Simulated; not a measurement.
`F[CH2][Zn][F]` + `CCC` → `C[CH](C)[Zn][F]` + `CF` at 500 K and 1 bar (formal exchange of groups at a Zn–C bond).

Computed with an electronic-structure code on PBE0-D4/def2-TZVP structures; ΔE is electronic, products minus reactants. CCSD(T)/CBS adds triple-zeta CCSD(T) − MP2 to the extrapolated MP2 energy (def2 sets, frozen cores). This one scheme is used for every species. Scalar relativity is left out up to krypton. One conformer a species, not always the lowest.

```tsv
species	CCSD(T)/CBS energy (Eh)	H − E (kJ/mol)	S (J/(mol·K))
`F[CH2][Zn][F]`	-2017.23103	114.0	353.7
`CCC`	-118.98051	304.1	314.1
`C[CH](C)[Zn][F]`	-1996.57851	296.5	417.5
`CF`	-139.63461	122.2	244.8
```

H − E and S are ideal-gas, rigid-rotor, harmonic terms from PBE0-D4/def2-TZVP, for one conformer and one mirror image of each species. 1 Eh = 2625.50 kJ/mol, R = 8.31446 J/(mol·K).

Q: By hand: ΔE, ΔH, ΔS and ΔG.

A: ΔE = (-1996.57851) + (-139.63461) − (-2017.23103) − (-118.98051) = -0.00158 Eh = -4.1 kJ/mol. Δ(H − E) = 296.5 + 122.2 − 114.0 − 304.1 = 0.6, so ΔH = -3.5 kJ/mol. ΔS = 417.5 + 244.8 − 353.7 − 314.1 = -5.5 J/(mol·K). ΔG = -3.5 − 500 × (-5.5)/1000 = -0.8 kJ/mol.

Q: By hand: the equilibrium constant, and the temperature at which ΔG would vanish if ΔH and ΔS stayed fixed.

A: log₁₀ K = −ΔG/(RT ln 10) = 0.1. ΔG = 0 at ΔH/ΔS = 636 K, though so small a ΔH makes that figure unsure.

TΔS isn't small against ΔH here. The sign of ΔG lies within the doubt. A doubt of 5 kJ/mol in ΔE shifts log₁₀ K by 0.5 here. Other conformers and mirror images would add mixing entropy, several J/(mol·K) or more a flexible species. These are equilibria of isolated gas molecules and say nothing of rates. Largest T1 diagnostic: 0.016 (customary marks: 0.02 for closed shells, 0.045 for open ones).

Wall times of runs on species here (5 to 12 atoms): PBE0-D4/def2-TZVP relaxation (4 runs), 4.2 to 23 s each; PBE0-D4/def2-TZVP vibrational analysis (4 runs), 7.5 s to 2.6 min each. They ran on 2 to 8 threads of Arm Neoverse V1 (where recorded). Some hosts were shared, so the times are rough. The program was a development build.
